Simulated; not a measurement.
Coupled-cluster diagnostics for AuMe3(PF3) (C₃H₉AuF₃P).

Geometry of the singlet (PBE-D4/def2-SVP):

```csv
atom,x (Å),y (Å),z (Å)
Au1,-0.0664,-0.0847,-0.0167
C2,-0.6879,1.9209,-0.5290
H3,-0.2436,2.2025,-1.5062
H4,-0.3944,2.6823,0.2222
H5,-1.7905,1.9389,-0.6250
C6,-1.8110,-0.7914,-0.8858
H7,-1.7590,-1.8848,-1.0344
H8,-1.9621,-0.2675,-1.8483
H9,-2.6386,-0.5382,-0.1942
C10,0.4565,-2.1123,0.4310
H11,0.6062,-2.6591,-0.5220
H12,-0.3824,-2.5849,0.9798
H13,1.3767,-2.2031,1.0404
P14,1.8577,0.8384,0.9099
F15,2.9698,-0.0506,1.6461
F16,1.6618,1.9605,2.0350
F17,2.8073,1.6332,-0.1027
```

In the def2 sets Au takes a core potential; there is no spin–orbit coupling. Correlated methods freeze 11 core orbitals; core or outer-core shells of Au are correlated, in sets that lack core-valence functions.

(1) Estimate the CCSD(T) correlation energy, the shares of MP2 and (T), T1 and the reference's ⟨S²⟩ for: charge 0, singlet, own geometry in def2-SVP; and the rough time on 4 threads of Arm Neoverse N1 on a shared host.

Answers

(1) 
```json
{"state": "charge 0, singlet, own geometry", "basis": "def2-SVP", "correlation (eV)": "-44.333", "MP2 share (%)": "96.8", "(T) share (%)": "2.8", "T1": "0.014", "⟨S²⟩ (pure)": "0.00 (0.00)", "wall time": "6.1 min"}
```
Customary marks for T1 are 0.02 (closed shells), 0.045 (open shells) and about 0.05 (3d metals). T1 stays under 0.02 throughout.
